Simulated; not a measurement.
The structure below was handed to an optimiser as a first guess. TiFCl3, start shape: seesaw, trans Cl/F.

```xyz
5

Ti    -0.2587    -0.4481     0.0889
F     -0.2587    -0.4481     2.2319
Cl    -0.2587    -0.4481    -2.4985
Cl     2.3287    -0.4481     0.0889
Cl    -1.5524     1.7926     0.0889
```
Charge 0, spin multiplicity 1.

**Question.** Describe the outcome of relaxing it with PBE0/def2-TZVP, restricted.

**Answer.** After 9 energy evaluations the energy has fallen by 130.2 kcal/mol and the intended bonds are there, in a shape that is tetrahedral. The end point (C3v): minimum.

Final geometry:
```xyz
5

Ti    -0.0267    -0.0463     0.0625
F     -0.5899    -1.0218     1.3773
Cl    -0.5713    -0.9896    -1.8108
Cl     2.1284     0.1431     0.1856
Cl    -0.9403     1.9148     0.1856
```

Bonds are judged by distance (1.2 times the sum of covalent radii, 1.32 for bridging hydrogen, 1.5 where pieces are held stiffly; atoms across a flat four-ring of two O, N, S or halogen bridges, and doubly bridged s-block atoms, are not joined).

The first relaxation and Hessian took very roughly 5 core-minutes.
